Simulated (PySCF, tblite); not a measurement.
Isomers of C5H13O2P. Computed with GFN2-xTB (tblite): harmonic, unscaled wavenumbers at the GFN2-xTB geometry, gas phase. Errors from tens to a few hundred cm⁻¹ against measured bands are possible. Modes of hydrogen on phosphorus can be 10 to 20 % off. One conformer each.

Electronic energies: PBE0/pcSseg-1 single points on the GFN2-xTB geometries (PySCF, gas phase).

```tsv
SMILES	electronic energy, lowest = 0 (kJ/mol)
COCCPCOC	329.1
COCCP(C)(C)=O	131.2
CC[C@@H](C)[P@@](C)(=O)O	7.4
CC(C)C[P@](C)(=O)O	0.4
CCCC[P@](C)(=O)O	0.0
```

**Question.** How do GFN2-xTB zero-point energies change the relative energies?

**Answer.** 
```
                  SMILES  ZPE (kJ/mol)  of it from modes above 1550 cm⁻¹  electronic (kJ/mol)  with ZPE, lowest = 0 (kJ/mol)  lowest mode (cm⁻¹)  rings
        CCCC[P@](C)(=O)O         461.8                             237.1                  0.0                            0.2                  47      0
      CC(C)C[P@](C)(=O)O         461.2                             237.8                  0.4                            0.0                 13i      0
CC[C@@H](C)[P@@](C)(=O)O         461.7                             237.7                  7.4                            7.5                  9i      0
           COCCP(C)(C)=O         456.9                             231.7                131.2                          126.6                  39      0
                COCCPCOC         455.7                             223.0                329.1                          323.3                  43      0
```

The zero-point energies span 6.1 kJ/mol, from `COCCPCOC` to `CCCC[P@](C)(=O)O`. Slightly imaginary modes are left out of the zero-point energy: `CC(C)C[P@](C)(=O)O` 13.2i cm⁻¹ and `CC[C@@H](C)[P@@](C)(=O)O` 9.1i cm⁻¹. With it `CC(C)C[P@](C)(=O)O` becomes the lowest.

**Question.** And how do the electronic energies of GFN2-xTB itself compare?

**Answer.** `CCCC[P@](C)(=O)O` 6.7; `CC(C)C[P@](C)(=O)O` 0.0; `CC[C@@H](C)[P@@](C)(=O)O` 1.9; `COCCP(C)(C)=O` 130.6; `COCCPCOC` 332.9 kJ/mol, lowest = 0. Against the energies above, taken from the same isomer `CCCC[P@](C)(=O)O`, the largest difference is 12.2 kJ/mol.

**Question.** What do entropy and thermal enthalpy add at 298.15 K and 1 bar (rigid rotor, harmonic oscillator, one conformer each)?

**Answer.** 
| SMILES | point group | symmetry number | S (J/(mol K)) | H − H(0) (kJ/mol) | ZPE + H − H(0) − TS (kJ/mol) |
| --- | --- | --- | --- | --- | --- |
| CCCC[P@](C)(=O)O | C1 | 1 | 440.0 | 32.68 | 363.3 |
| COCCP(C)(C)=O | C1 | 1 | 437.8 | 32.70 | 359.1 |
| COCCPCOC | C1 | 1 | 436.3 | 31.51 | 357.2 |

Not tabulated: `CC(C)C[P@](C)(=O)O` (lowest mode only 13i cm⁻¹); `CC[C@@H](C)[P@@](C)(=O)O` (lowest mode only 9i cm⁻¹).

Wall time of the runs with 21 atoms in the input, where recorded: PBE0/pcSseg-1 NMR shielding in PySCF (5 runs), 19 s to 1.9 min each. They ran on one thread of AMD EPYC 9R45 (where recorded). Some hosts were shared, so the times are rough.
